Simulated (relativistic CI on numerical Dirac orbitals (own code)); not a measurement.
Forbidden transitions in Fl XXVI

Computed by Dirac-Coulomb-Breit CI, KLI orbitals optimised for each configuration, model QED (radiative potential, 1s self-energy scaled to tabulated hydrogen-like ionisation energies up to Z = 110 and extrapolated), unscaled Slater integrals (own radial code, finite nucleus).

CI space (outside the closed core [Xe] 4f14 5d10): 5f⁸6s²6p, 5f¹⁰6s, 5f⁸6s²7s, 5f⁸6s²8s. The list is cut by size and lacks configurations that can hold low levels.

```csv
λ vac (nm),Lower,Upper,Type,A (s⁻¹),gf,Branching (%)
114.94,5f⁸6s²6p ⁶F°11/2 [1],5f⁸6s²6p ⁴G°9/2 [25],M1,7.29e+03,1.44e-05,89.8
120.75,5f⁸6s²6p ⁴D°7/2 [2],5f⁸6s²6p ⁴G°5/2 [26],M1,1.58e+03,2.07e-06,54.4
122.89,5f⁸6s²6p ⁶F°11/2 [1],5f⁸6s²6p ⁴H°13/2 [22],M1,3.39e+03,1.07e-05,60.9
131.75,5f⁸6s²6p ⁴H°13/2 [3],5f⁸6s²6p ⁴G°11/2 [24],M1,8.01e+02,2.50e-06,53.5
138.37,5f⁸6s²6p ⁴H°13/2 [3],5f⁸6s²6p ⁴H°13/2 [22],M1,2.06e+03,8.28e-06,37.0
147.27,5f⁸6s²6p ⁴H°13/2 [3],5f⁸6s²6p ⁴I°15/2 [19],M1,1.03e+03,5.34e-06,93.2
149.74,5f⁸6s²6p ⁴D°7/2 [2],5f⁸6s²6p ⁴H°7/2 [18],M1,6.06e+03,1.63e-05,74.4
151.72,5f⁸6s²6p ⁶F°11/2 [1],5f⁸6s²6p ⁶F°11/2 [13],M1,3.90e+03,1.61e-05,45.3
165.16,5f⁸6s²6p ⁴F°9/2 [4],5f⁸6s²6p ⁴H°7/2 [18],M1,1.79e+03,5.85e-06,22.0
167.93,5f⁸6s²6p ⁴D°5/2 [6],5f⁸6s²6p ⁴H°7/2 [27],M1,1.44e+03,4.86e-06,54.4
172.57,5f⁸6s²6p ⁴F°9/2 [4],5f⁸6s²6p ⁴I°9/2 [16],M1,4.04e+03,1.80e-05,98.4
176.04,5f⁸6s²6p ⁴H°13/2 [3],5f⁸6s²6p ⁶F°11/2 [13],M1,3.39e+03,1.89e-05,39.5
193.42,5f⁸6s²6p ⁴H°13/2 [3],5f⁸6s²6p ⁶G°13/2 [12],M1,4.33e+03,3.40e-05,99.2
194.39,5f⁸6s²6p ⁴F°9/2 [4],5f⁸6s²6p ⁶F°11/2 [13],M1,1.30e+03,8.82e-06,15.1
201.27,5f⁸6s²6p ⁶F°11/2 [1],5f⁸6s²6p ⁶G°11/2 [8],M1,2.68e+03,1.96e-05,72.4
215.42,5f⁸6s²6p ⁴D°7/2 [2],5f⁸6s²6p ⁶D°5/2 [10],M1,3.88e+03,1.62e-05,89.9
226.30,5f⁸6s²6p ⁴F°9/2 [4],5f⁸6s²6p ⁶F°7/2 [11],M1,2.94e+03,1.81e-05,81.2
228.75,5f⁸6s²6p ⁶F°11/2 [1],5f⁸6s²6p ⁸F°9/2 [7],M1,2.25e+03,1.77e-05,76.2
246.41,5f⁸6s²6p ⁴H°13/2 [3],5f⁸6s²6p ⁶G°11/2 [8],M1,8.27e+02,9.03e-06,22.3
262.65,5f⁸6s²6p ⁴D°5/2 [6],5f⁸6s²6p ⁶F°3/2 [14],M1,2.85e+03,1.18e-05,87.5
```

Terms are leading LS components. Brackets give the number of a level in order of energy, since labels repeat. The list gives strong lines, with weight on those to low levels, among the lowest 200 of 3055 levels, so that lines to higher ones, which can be the strongest, are missing. Levels whose partners in the same complex of configurations lie outside the list can be far off, and so can their lines. Rates are taken at the computed energies, electric ones in the length gauge.

At this charge transitions that keep the count of f electrons are usually good to a few per cent. Terms inside the open d or f shell come out 10 to 20 % too wide with unscaled integrals. Levels that differ in their count of f electrons can be misplaced by several ten thousand cm⁻¹, since the correlation energy of f electrons is missing or only estimated; rates across such gaps can be off by orders of magnitude.

LS names give the leading component of a level, which can be under half, so a name can repeat, a term be missing and a line seem to break the LS rules.

Run time: the calculation behind this took 3.7 s (wall time) on one thread (processor not recorded).
